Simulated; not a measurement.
Program: an electronic-structure code. Geometries: PBE0-D4/def2-TZVP. ΔE: electronic, gas phase. CCSD(T)/CBS adds triple-zeta CCSD(T) − MP2 to the extrapolated MP2 energy (def2 sets, frozen cores). Functionals use def2-TZVPP. B3LYP here is the variant with VWN-RPA as its local correlation; programs differ in this. For Ge outer-core shells are correlated without core-valence functions, which leaves a few kJ/mol of doubt a bond. Scalar relativity is left out up to krypton. Each species was taken in one conformer, which may not be the lowest. Close contacts that the SMILES don't draw, and that count in the energies: S···B 2.08 Å in `B[SiH2]SC#N`.

Reaction (redistribution): `B[SiH2][CH2][GeH3]` + `C[SiH2]SC#N` → `B[SiH2]SC#N` + `C[SiH2][CH2][GeH3]`

| level | ΔE (kJ/mol) |
| --- | --- |
| r2SCAN-D4 | -13.9 |
| B3LYP-D4 | -0.5 |
| PBE | -22.4 |
| MP2/CBS(def2) | -10.4 |

Question: What does CCSD(T)/CBS give? (Estimate.)

Answer: The calculation gave: -2.0 kJ/mol. The listed levels differ from it by -11.9, 1.5, -20.4, -8.4 kJ/mol.

Largest T1 diagnostic among the species: 0.015.

From PBE to PBE0 (25 % exact exchange), in def2-TZVPP and without D4, ΔE moves by +10.1 kJ/mol. In def2-TZVPP, CCSD(T) changes the Hartree–Fock value by −54.7 kJ/mol (the triples alone add −9.4 kJ/mol) and MP2 changes it by −63.1 kJ/mol.

CCSD(T)/CBS has its own doubt, a few kJ/mol and more with outer-core shells, so smaller differences from it don't rank the levels.

Wall times of runs on species here (9 to 14 atoms): PBE0-D4/def2-TZVPP single point (4 runs), 2.3 to 6 s each on 2 to 4 threads, plus one NVIDIA H100 GPU for one of the runs; PBE0-D4/def2-TZVP vibrational analysis, 3.3 min on 2 threads. They ran on various AMD EPYC and Arm Neoverse processors. The hosts and some GPUs were shared with other jobs. The program was a development build.
